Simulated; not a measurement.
Values are calculated unless marked as measured or tabulated.
Species: Po78+. Configuration: [He] 2s2 2p2. Level of theory: non-relativistic Kohn-Sham, TPSS, spin-polarised, spherical densities, point nucleus; open shells are filled with parallel spins first (spin-orbit coupling, left out, can overturn this in heavy ions); meta-GGA in the generalised Kohn-Sham scheme; relativity is left out, which matters for an element this heavy (a radial shooting solver on a logarithmic mesh with Libxc functionals).

Radial electron density D(r) = 4 pi r^2 rho(r):

r (bohr)  D(r) (e/bohr)  spin D(r)
0.001759          12.09    0.00302
0.001952          14.41    0.00434
0.002183          17.34    0.00646
0.002422          20.50    0.00938
0.002709          24.44     0.0141
0.003006          28.62     0.0205
0.003362          33.72     0.0308
0.003731          39.02     0.0450
0.004173          45.30     0.0674
0.00463           51.63     0.0979
0.005179          58.88      0.146
0.005747          65.87      0.211
0.006377          72.91      0.303
0.007132          80.28      0.444
0.007914          86.61      0.631
0.008852          92.49      0.914
0.009822          96.68       1.28
0.01099           99.43       1.82
0.01219           100.0       2.49
0.01363           98.36       3.46
0.01513           94.64       4.64
0.01692           88.51       6.26
0.01878           81.31       8.14
0.021             72.72       10.6
0.0233            64.85       13.3
0.02607           57.53       16.6
0.02892           52.66       19.9
0.03235           50.10       23.5
0.0359            50.31       26.6
0.04015           52.81       29.5
0.04455           56.25       31.2
0.04983           59.68       31.7
0.05529           61.21       30.8
0.06135           60.09       28.5
0.06862           55.41       24.7
0.07614           48.12       20.3
0.08517           38.15       15.2
0.0945            28.32       10.8
0.1057            18.64       6.84
0.1173            11.44       4.05
0.1312            6.003       2.06
0.1456            2.922      0.975
0.1628            1.164      0.379
0.1807           0.4263      0.136
0.2021           0.1208     0.0378
0.2242          0.03117    0.00960
0.2508         0.005810    0.00176
0.2783        0.0009727   0.000292
0.3113        0.0001080  0.0000321

D(r) has 2 maxima, at r = 0.0119, 0.0562 bohr, and minima at 0.0337 bohr, inside which lie 2.25 electrons.

Cost: the run behind this needed 0.05 s of wall time on one thread (processor not recorded).
